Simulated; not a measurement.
A set of 12 reactions (redistribution), with CCSD(T)/CBS values in kJ/mol:

```csv
reaction,ΔE
`O/[C]([GaH2])=C/[SiH3]` + `O[SiH3]` → `[SiH3][GaH2]` + `OC(O)=C[SiH3]`,94.1
`CO[SiH](N)S` + `C[Si@H](N)[Si@@H](N)F` → `CO[Si@@H](N)[Si@H](N)F` + `C[SiH](N)S`,0.8
`C[N]=[Mo]([NH2])(=[O])[Cl]` + `C[N](C)[In]([OH])[O][SiH3]` → `C[N]=[Mo]([NH2])(=[O])[N](C)C` + `[OH][In]([Cl])[O][SiH3]`,-31.1
`[AlH2][O][SiH2][SiH3]` + `CO[SiH](N)O` → `CO[SiH](N)[SiH3]` + `O[SiH2][O][AlH2]`,5.7
`C=N[SiH](C)F` + `CC([SiH3])CCl` → `C=N[SiH](F)CCl` + `CC(C)[SiH3]`,27.4
`C[NH][Ga]([F])[Cl]` + `[NH2][Ga]([Cl])[Cl]` → `C[NH][Ga]([NH2])[F]` + `[Cl][Ga]([Cl])[Cl]`,18.4
`[CH3][Sn]([NH2])([F])[F]` + `[CH3][Ge]([SH])([Cl])[Cl]` → `[CH3][Sn]([F])([F])[SH]` + `[CH3][Ge]([NH2])([Cl])[Cl]`,-21.4
`B[N]([GeH3])CC` + `[SiH3]C1=CO1` → `[GeH3][C]1=CO1` + `BN([SiH3])CC`,-13.9
`C=N[SiH](C)F` + `C[SiH](S)Cl` → `C[SiH](F)S` + `C=N[SiH](C)Cl`,-3.7
`C[N](C)[Sc]([F])[N](C)C` + `C[N](C)[Ga]([Cl])[Cl]` → `C[N](C)[Sc]([N](C)C)[N](C)C` + `[F][Ga]([Cl])[Cl]`,115.4
`CO[SiH](N)S` + `[SH][AlH][Br]` → `CO[SiH](N)Br` + `[SH][AlH][SH]`,10.1
`C[B](C)[GaH2]` + `[SiH3]B[SiH3]` → `[SiH3][BH][GaH2]` + `CB(C)[SiH3]`,-12.3
```

Computed with an electronic-structure code on PBE0-D4/def2-TZVP structures; ΔE is electronic, products minus reactants. CBS: MP2 limit from def2 TZ/QZ plus the TZ coupled-cluster correction, frozen cores. This one scheme is used for every species. Functionals use def2-TZVPP. def2 core potentials past Kr. For Br, Ga, Ge, In, Mo, Sc, Sn outer-core shells are correlated without core-valence functions, which leaves a few kJ/mol of doubt a bond. Scalar relativity is left out up to krypton. One conformer a species, not always the lowest.

Task: Give the mean, mean absolute and largest difference (level minus CCSD(T)/CBS, kJ/mol) for: PBE0-D4, ωB97X-V, ωB97M-V, PBE, r2SCAN, PBE0, HF/def2-TZVPP, MP2/def2-TZVPP, SCS-MP2/def2-TZVPP, CCSD/def2-TZVPP, CCSD(T)/def2-TZVPP, HF/def2-QZVPP, MP2/def2-QZVPP, MP2/CBS(def2). (Best estimate.)

Result: Computed: 
| level | mean | mean absolute | largest |
| --- | --- | --- | --- |
| PBE0-D4 | -3.2 | 3.6 | -31.7 |
| ωB97X-V | -2.1 | 2.8 | -20.4 |
| ωB97M-V | -2.1 | 2.1 | -15.2 |
| PBE | -2.7 | 4.5 | -34.4 |
| r2SCAN | -2.1 | 3.5 | -23.9 |
| PBE0 | -3.0 | 4.0 | -34.4 |
| HF/def2-TZVPP | -2.9 | 5.6 | -17.9 |
| MP2/def2-TZVPP | 1.0 | 1.7 | 5.4 |
| SCS-MP2/def2-TZVPP | 0.7 | 1.6 | 4.6 |
| CCSD/def2-TZVPP | -1.1 | 2.0 | -9.0 |
| CCSD(T)/def2-TZVPP | -0.9 | 1.6 | -6.9 |
| HF/def2-QZVPP | -2.9 | 5.6 | -15.7 |
| MP2/def2-QZVPP | 1.5 | 2.2 | 9.1 |
| MP2/CBS(def2) | 1.9 | 2.7 | 11.3 |

The largest T1 diagnostic in the set is 0.024, for `[SiH3]C1=CO1` (customary mark 0.02).

CCSD(T)/CBS is a level of theory with its own doubt, and the functionals carry their triple-zeta basis error, so these figures describe this set and don't rank the functionals.

Wall times of runs on species here (4 to 28 atoms): PBE0-D4/def2-TZVPP single point (46 runs), 1 to 7.5 s each on 2 to 4 threads, plus one NVIDIA H100 GPU for 8 of the runs; wB97X-V/def2-TZVPP single point (46 runs), 2.5 to 18 s each on 2 to 4 threads, plus one NVIDIA H100 GPU for 8 of the runs; CCSD(T)/def2-QZVPP single point (2 runs), 4.2 to 12 s each on one NVIDIA H100 GPU, with 2 threads; MP2/def2-QZVPP single point (44 runs), 4.2 to 62 s each on 2 to 4 threads, plus one NVIDIA H100 GPU for 9 of the runs; PBE0-D4/def2-TZVP relaxation (46 runs), 6 s to 3.7 min each on 2 to 4 threads, plus one NVIDIA H100 GPU for 9 of the runs; PBE0-D4/def2-TZVP vibrational analysis (35 runs), 22 s to 7.2 min each on 2 to 4 threads, plus one NVIDIA H100 GPU for 2 of the runs. They ran on various AMD EPYC, Arm Neoverse and Intel Xeon processors (where recorded). Some hosts and some GPUs were shared with other jobs. The program was a development build.
